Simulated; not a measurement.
Initial-state core-level shifts of the rutherfordium ion Rf2+ when its valence configuration changes from [Rn] 5f14 7s2. Method: scalar-relativistic Kohn-Sham, PBE, spin-polarised, spherical densities, finite nucleus; open shells are filled with parallel spins first (spin-orbit coupling, left out, can overturn this in heavy ions); Fermi nuclear charge, rms radius 5.95 fm (estimated from 0.836 A^(1/3) + 0.57 fm); computed with a radial shooting solver on a logarithmic mesh with Libxc functionals. Shifts are changes of the shell-averaged eigenvalues in eV (positive: less bound); the change of the density at the nucleus, which sets a Mossbauer isomer shift, is in e/bohr^3, on a base of 1.951e+07.

\begin{tabular}{lrrrrr}
valence & 2p & 3s & 4s & 5s & density at nucleus \\ \hline
5f14 6d1 7s1 & +1.874 & +1.843 & +1.833 & +1.833 & -755 \\
5f13 6d2 7s1 & -5.037 & -5.524 & -5.448 & -5.239 & -409 \\
5f13.5 6d0.5 7s2 & -3.536 & -3.755 & -3.714 & -3.616 & +195 \\
5f13 6d0.5 7s2 7p0.5 & -9.063 & -9.494 & -9.398 & -9.179 & +464 \\
5f14 7s1.5 7p0.5 & -0.924 & -0.921 & -0.923 & -0.923 & -345 \\
5f13 6d1.5 7s1 7p0.5 & -6.928 & -7.398 & -7.317 & -7.106 & -378 \\
5f12 7s2 7p2 & -22.411 & -23.275 & -23.026 & -22.476 & +1114 \\
5f12 6d2 7s2 & -14.336 & -15.298 & -15.089 & -14.583 & +795 \\
5f13 6d1 7s2 & -7.102 & -7.554 & -7.465 & -7.250 & +393 \\
\end{tabular}

Cost: 10 timed runs behind this took 0.38 to 0.43 s of wall time each (median 0.4 s), on one thread (processor not recorded).
